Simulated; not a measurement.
A set of 12 reactions (group exchange), with CCSD(T)/CBS values in kJ/mol:

| reaction | ΔE |
| --- | --- |
| `O[SiH2][AlH][Cl]` + `FC[SiH3]` → `FC[SiH2][AlH][Cl]` + `O[SiH3]` | -36.7 |
| `[Br][Sn][Br]` + `CC(=O)O` → `[OH][Sn][Br]` + `CC(=O)Br` | 117.9 |
| `C/C=N\C[TeH]` + `NBO` → `NB(O)[TeH]` + `C/C=N/C` | -70.9 |
| `CCCCCO` + `C=COC` → `C=COCCCC` + `CCO` | -13.5 |
| `BNB(C)N` + `BC(C)F` → `BC(B)(C)F` + `CB(N)N` | 130.6 |
| `B[S][GeH3]` + `CN(C)C` → `BN(C)C` + `C[S][GeH3]` | -69.7 |
| `C[SiH2]CCCl` + CH₄ → `CC[SiH2]C` + `CCl` | 20.0 |
| `N#CC=O` + `CCC` → `CC(C)C#N` + `C=O` | -25.0 |
| `C[SiH2][SiH]([AlH2])Cl` + `BF` → `F[BH][AlH2]` + `C[SiH2][SiH2]Cl` | 50.4 |
| `COCBC=N` + `CF` → `N=CBCCF` + CH₃OH | -53.2 |
| `[SiH3][AlH][Cl]` + `COC(O)Cl` → `C[O][AlH][Cl]` + `OC([SiH3])Cl` | -149.5 |
| `B[SiH](O)C=O` + BH₃ → `B[SiH](B)O` + `C=O` | 8.7 |

Program: an electronic-structure code. Geometries: PBE0-D4/def2-TZVP. ΔE: electronic, gas phase. CCSD(T)/CBS is the MP2 limit (def2-TZVPP, def2-QZVPP) plus CCSD(T) − MP2 in def2-TZVPP, frozen cores. This one scheme is used for every species. Double bonds are as drawn, so ΔE can hold a change between cis and trans. Functionals use def2-TZVPP. B3LYP here is the variant with VWN-RPA as its local correlation; programs differ in this. Elements past krypton have def2 core potentials. For Br, Ge, Sn, Te outer-core shells are correlated without core-valence functions, which leaves a few kJ/mol of doubt a bond. Scalar relativity is left out up to krypton. One conformer a species, not always the lowest. Close contacts that the SMILES don't draw, and that count in the energies: Al···F 2.02 Å in `FC[SiH2][AlH][Cl]`.

Give the mean, mean absolute and largest difference (level minus CCSD(T)/CBS, kJ/mol) for: PBE-D4, r2SCAN-D4, PBE0-D4, B3LYP-D4, ωB97X-V, ωB97M-V, B2PLYP, PBE, SCS-MP2/def2-TZVPP, CCSD(T)/def2-TZVPP, MP2/def2-QZVPP, SCS-MP2/def2-QZVPP, MP2/CBS(def2), CCSD/CBS(def2). (An estimate is asked.)

The calculation gave: 
| level | mean | mean absolute | largest |
| --- | --- | --- | --- |
| PBE-D4 | 1.7 | 6.7 | 22.6 |
| r2SCAN-D4 | 0.7 | 3.6 | -12.3 |
| PBE0-D4 | 2.2 | 6.4 | 20.1 |
| B3LYP-D4 | 2.5 | 3.2 | 8.7 |
| ωB97X-V | 1.4 | 3.5 | 9.8 |
| ωB97M-V | -0.2 | 2.7 | 8.2 |
| B2PLYP | 1.1 | 3.0 | 6.4 |
| PBE | 1.5 | 7.5 | 24.0 |
| SCS-MP2/def2-TZVPP | 0.6 | 2.8 | 8.4 |
| CCSD(T)/def2-TZVPP | 1.0 | 1.7 | 5.8 |
| MP2/def2-QZVPP | -1.4 | 3.2 | -12.2 |
| SCS-MP2/def2-QZVPP | -0.2 | 2.8 | -11.5 |
| MP2/CBS(def2) | -1.6 | 3.6 | -13.8 |
| CCSD/CBS(def2) | 0.4 | 2.4 | 7.6 |

The largest T1 diagnostic in the set is 0.016, for `N#CC=O` (customary mark 0.02).

CCSD(T)/CBS is a level of theory with its own doubt, and the functionals carry their triple-zeta basis error, so these figures describe this set and don't rank the functionals.

Wall times of runs on species here (3 to 19 atoms): PBE-D4/def2-TZVPP single point (47 runs), 0.3 to 17 s each on 2 to 4 threads, plus one NVIDIA H100 GPU for 2 of the runs; B97M-V/def2-TZVPP single point (39 runs), 1 to 20 s each on 2 to 4 threads, plus one NVIDIA H100 GPU for one of the runs; wB97M-V/def2-TZVPP single point (47 runs), 0.9 to 41 s each on 2 to 4 threads, plus one NVIDIA H100 GPU for 2 of the runs; PBE0-D4/def2-TZVP vibrational analysis (38 runs), 1.7 s to 7.8 min each on 2 to 4 threads. They ran on various AMD EPYC, Arm Neoverse and Intel Xeon processors (where recorded). Some hosts and some GPUs were shared, so the times are rough. The program was a development build.
